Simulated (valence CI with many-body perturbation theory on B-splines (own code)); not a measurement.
## Rg⁴⁸⁺ in brief

Computed by valence CI with perturbative core correlation (CI+MBPT): three valence electrons over a frozen Dirac-Fock core [Kr] 4d10 4f14, a basis of 11 s, 11 p, 10 d, 8 f, 5 g, 2 h functions for each j, with the one-electron correlation potential Σ1, the two-electron term Σ2, the three-electron term Σ3, Breit, model QED; selected CI, second order for the rest, scaled by the run's own slope (own B-spline code, finite nucleus).

The last digits are not significant, and no measured levels were compared; by estimate large intervals hold to a few tenths of a per cent, small ones and those within an open d or f shell to about a per cent. The list stops below the first excitations out of the core. The start configuration was taken from a lighter ion of the sequence.

Levels are named by their leading jj configuration (3d3/2^4 stands for four electrons in 3d with j = 3/2), which in mixed levels can hold well under half, so a name can repeat and another be missing.

Rates and lifetimes use the calculated energies. Strong lines usually hold to 10 to 20 %, long lifetimes can be off by a factor of two.

**Question.** What is the ground level?

**Answer.** (5s^2 5p1/2) J=1/2, composition 100 % 5s2 5p 2P°, g = 0.658.

**Question.** Where does the other parity begin?

**Answer.** At (5s 5p1/2^2) J=1/2, 110.83 eV.

**Question.** How well does LS coupling describe the low levels?

**Answer.** Among the lowest 7 levels the leading LS term, summed over configurations, holds 75 % on average. For single configurations the figures are 75 % in LS and 99 % in jj coupling. Terms mix most in the J = 1/2 level at 110.83 eV, where the leading one holds 49 %.

**Question.** Among levels below 378.69 eV, which E1 lines absorb most strongly from the ground level?

**Answer.** to (5s 5p1/2 5p3/2) J=3/2 at 3.319 nm, f = 0.952; to (5s 5p1/2 5p3/2) J=1/2 at 3.314 nm, f = 0.696; to (5s 5p1/2^2) J=1/2 at 11.19 nm, f = 0.124.

**Question.** Name the longest-lived excited levels whose lifetime is computed, and their main decay.

**Answer.** (5s^2 5p3/2) J=3/2 at 258.20 eV lives 3.00 ns, mostly by E1 to (5s 5p1/2^2) J=1/2.

Cost: the run behind this took 1.7 min on one thread of Arm Neoverse V1. The host was shared with other jobs.
